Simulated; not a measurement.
## Cost against result

Saddle point of CH$_{8}$ClNSi, singlet (SiNH₄Cl ([NH2][SiH2][Cl]) + CH₄ → CH₅ClSi ([CH3][SiH2][Cl]) + NH₃; bonds formed: Si1–C7, N2–H6; bonds broken: Si1–N2, H6–C7), PBE0-D4/def2-TZVP structure:

```csv
atom,x (Å),y (Å),z (Å)
Si1,0.4434,-0.4634,-0.8223
N2,1.1653,0.7701,0.3711
H3,1.6443,-0.5541,-1.7228
H4,0.3827,-1.8584,-0.3177
Cl5,-0.8163,0.3279,-2.2772
H6,0.0516,0.5121,0.7749
C7,-1.2629,-0.1742,0.6662
H8,2.0051,0.4982,0.8709
H9,1.2808,1.7004,-0.0153
H10,-1.8534,0.7439,0.7700
H11,-1.1762,-0.6556,1.6496
H12,-1.8644,-0.8472,0.0527
```

Barriers are electronic and count from the start structure reached by relaxing down the imaginary mode.

Program: an electronic-structure code. Basis: as named in each row. Cores are frozen in the correlated methods. B3LYP uses VWN-RPA correlation. Extrapolation: Hartree–Fock as exp(−7.88 √X), correlation as X^−2.97.

Times are rough, for one single point on 4 threads of a shared host (Arm Neoverse V2).

The estimate by CCSD(T) at an estimated basis limit (MP2 extrapolated from triple and quadruple zeta, plus CCSD(T) − MP2 in triple zeta) is 2.990 eV.

```json
{"method": "HF", "basis": "STO-3G", "time (s)": "under 1", "barrier (eV)": "4.502", "method less estimate": "1.512"}
{"method": "PBE-D4", "basis": "STO-3G", "time (s)": "under 1", "barrier (eV)": "2.639", "method less estimate": "-0.351"}
{"method": "SPW92", "basis": "def2-SVP", "time (s)": "under 1", "barrier (eV)": "2.077", "method less estimate": "-0.913"}
{"method": "B3LYP-D4", "basis": "6-31G", "time (s)": "under 1", "barrier (eV)": "2.940", "method less estimate": "-0.050"}
{"method": "PBE-D4", "basis": "def2-SVP", "time (s)": "under 1", "barrier (eV)": "2.471", "method less estimate": "-0.519"}
{"method": "PBE0-D4", "basis": "def2-SVP", "time (s)": "under 1", "barrier (eV)": "2.674", "method less estimate": "-0.316"}
{"method": "SPW92", "basis": "def2-TZVPP", "time (s)": "1", "barrier (eV)": "2.190", "method less estimate": "-0.800"}
{"method": "PBE-D4", "basis": "def2-TZVPP", "time (s)": "2", "barrier (eV)": "2.568", "method less estimate": "-0.422"}
{"method": "BLYP-D4", "basis": "def2-TZVPP", "time (s)": "2", "barrier (eV)": "2.857", "method less estimate": "-0.133"}
{"method": "B3LYP-D4", "basis": "def2-TZVPP", "time (s)": "2", "barrier (eV)": "2.985", "method less estimate": "-0.005"}
{"method": "BHLYP-D4", "basis": "def2-TZVPP", "time (s)": "2", "barrier (eV)": "3.214", "method less estimate": "0.224"}
{"method": "PBE0-D4", "basis": "def2-TZVPP", "time (s)": "3", "barrier (eV)": "2.746", "method less estimate": "-0.245"}
{"method": "CAM-B3LYP-D4", "basis": "def2-TZVPP", "time (s)": "3", "barrier (eV)": "3.045", "method less estimate": "0.055"}
{"method": "CCSD(T)", "basis": "def2-SVP", "time (s)": "3", "barrier (eV)": "3.114", "method less estimate": "0.124"}
{"method": "r2SCAN-D4", "basis": "def2-TZVPP", "time (s)": "4", "barrier (eV)": "2.757", "method less estimate": "-0.233"}
{"method": "wB97M-V", "basis": "def2-SVP", "time (s)": "4", "barrier (eV)": "2.801", "method less estimate": "-0.189"}
{"method": "r2SCAN0-D4", "basis": "def2-TZVPP", "time (s)": "4", "barrier (eV)": "2.867", "method less estimate": "-0.123"}
{"method": "RPA on PBE", "basis": "def2-TZVPP", "time (s)": "5", "barrier (eV)": "2.994", "method less estimate": "0.004"}
{"method": "B2PLYP", "basis": "def2-TZVPP", "time (s)": "5", "barrier (eV)": "3.054", "method less estimate": "0.064"}
{"method": "PBE-QIDH", "basis": "def2-TZVPP", "time (s)": "5", "barrier (eV)": "2.893", "method less estimate": "-0.097"}
{"method": "wB97X-V", "basis": "def2-TZVPP", "time (s)": "7", "barrier (eV)": "2.980", "method less estimate": "-0.010"}
{"method": "wB97M-V", "basis": "def2-TZVPP", "time (s)": "8", "barrier (eV)": "2.913", "method less estimate": "-0.077"}
{"method": "B97M-V", "basis": "def2-TZVPP", "time (s)": "8", "barrier (eV)": "2.937", "method less estimate": "-0.053"}
{"method": "MP2", "basis": "def2-QZVPP", "time (s)": "21", "barrier (eV)": "2.925", "method less estimate": "-0.066"}
{"method": "CCSD(T)", "basis": "def2-TZVPP", "time (s)": "120", "barrier (eV)": "2.997", "method less estimate": "0.007"}
```

All methods are single points on the PBE0-D4 structures.

T1 diagnostic: at most 0.010.

Labels in which every atom is bracketed show which atoms are joined, not bond orders.
